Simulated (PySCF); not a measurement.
Input for PySCF:
```python
from pyscf import gto, scf, dft

mol = gto.Mole()
mol.atom = '''
    C    -1.62624337    0.42156134    0.24093398
    Si   -0.01517533   -0.46770443   -0.11314381
    C     1.64961158    0.38961387   -0.04419203
    H    -1.75531671    1.28942386   -0.40852102
    H    -2.49438178   -0.22638763    0.09746173
    H    -1.66131237    0.78933846    1.26805999
    H    -0.05043763   -1.88106441   -0.45682353
    H     2.13026988    0.40874414   -1.02434443
    H     2.33849013   -0.12300738    0.63050550
    H     1.56493392    1.42376383    0.29722346
'''
mol.basis = 'sto-3g'
mol.charge = 1
mol.verbose = 4
mol.build()

mf = dft.RKS(mol)
mf.xc = 'pbe'
mf.kernel()
```

What does this run give for the HOMO energy, total energy, Mulliken (on the basis functions themselves) charges in atom order, nuclear repulsion energy, number of basis functions, HOMO-LUMO gap?


The HOMO energy is -13.31 eV. The total energy is -365.1135 Eh and the Mulliken (on the basis functions themselves) charges in atom order is C1 -0.41, Si2 0.92, C3 -0.41, H4 0.15, H5 0.14, H6 0.15, H7 0.00, H8 0.15, H9 0.15, H10 0.14. The nuclear repulsion energy is 104.7886 Eh, the number of basis functions is 26 and the HOMO-LUMO gap comes out as 5.36 eV.
